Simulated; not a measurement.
All-electron atom: Lr IV in [Hg] 5f14 6p4 6d2 (not the ground configuration).

Method: scalar-relativistic Kohn-Sham, BP86, spin-polarised, spherical densities, finite nucleus; open shells are filled with parallel spins first (spin-orbit coupling, left out, can overturn this in heavy ions); Fermi nuclear charge, rms radius 5.95 fm (estimated from 0.836 A^(1/3) + 0.57 fm); computed with a radial shooting solver on a logarithmic mesh with Libxc functionals.

Energy parts (hartree):
total: -37491.4994
kinetic: 46603.8557
electron-nucleus: -97112.3403
Hartree: 13601.3196
exchange-correlation: -584.3344

Orbitals (lengths in bohr, moments of r in powers of bohr; r(max) is where P^2 peaks; r(90%) holds 90 % of the orbital's charge):
orbital  occ.  eigenvalue (hartree)       <r^4>      <r>  r(90%)    r(max)
1s up       1             -5651.855   1.044e-07  0.01143  0.0215  0.006493
1s down     1             -5651.851   1.044e-07  0.01143  0.0215  0.006493
2s up       1             -1106.833  0.00001344  0.04790  0.0753   0.04015
2s down     1             -1106.829  0.00001344  0.04790  0.0753   0.04015
2p up       3             -877.0129  0.00001403  0.04633  0.0761   0.03566
2p down     3             -877.0083  0.00001403  0.04633  0.0761   0.03566
3s up       1             -290.0150   0.0004732   0.1241   0.183    0.1147
3s down     1             -290.0129   0.0004732   0.1241   0.183    0.1147
3p up       3             -227.7867   0.0006256   0.1311   0.196    0.1206
3p down     3             -227.7844   0.0006256   0.1311   0.196    0.1206
3d up       5             -183.0003   0.0004929   0.1201   0.186   0.09920
3d down     5             -182.9974   0.0004929   0.1201   0.186   0.09920
4s up       1             -79.38379    0.009059   0.2658   0.380    0.2543
4s down     1             -79.37921    0.009058   0.2658   0.380    0.2543
4p up       3             -59.16011     0.01349   0.2917   0.420    0.2777
4p down     3             -59.15546     0.01349   0.2917   0.420    0.2777
4d up       5             -42.08950     0.01650   0.3012   0.444    0.2801
4d down     5             -42.08438     0.01649   0.3012   0.444    0.2801
4f up       7             -25.16533     0.01620   0.2897   0.443    0.2385
4f down     7             -25.16063     0.01619   0.2897   0.443    0.2385
5s up       1             -19.46095      0.1430   0.5353   0.754    0.5142
5s down     1             -19.45109      0.1430   0.5354   0.754    0.5142
5p up       3             -12.91609      0.2482   0.6104   0.866    0.5788
5p down     3             -12.90780      0.2478   0.6103   0.866    0.5789
5d up       5              -6.98837      0.4696   0.7022    1.02    0.6430
5d down     5              -6.97727      0.4650   0.7012    1.02    0.6430
5f up       7              -1.60790       2.518   0.9722    1.53    0.7627
5f down     7              -1.57084       2.336   0.9577    1.50    0.7599
6s up       1              -3.77799       3.286    1.166    1.65     1.070
6s down     1              -3.71228       3.202    1.158    1.64     1.065
6p up       3              -2.24454       8.441    1.462    2.10     1.305
6p down     1              -2.15131       8.351    1.455    2.09     1.296
6d up       2              -1.01535       40.22    2.116    3.12     1.798
6d down     0              -0.91967       46.33    2.169    3.24     1.807

The highest occupied level is 6d up at -27.629 eV. Summed over all electrons, <r^2> = 50.59 bohr^2, which gives a Langevin (diamagnetic) susceptibility term of -40.1 x 10^-6 cm^3/mol. The density falls to 0.001 e/bohr^3 at r = 3.64 bohr.

Run time: the run behind this took 0.48 s on one thread (processor not recorded).
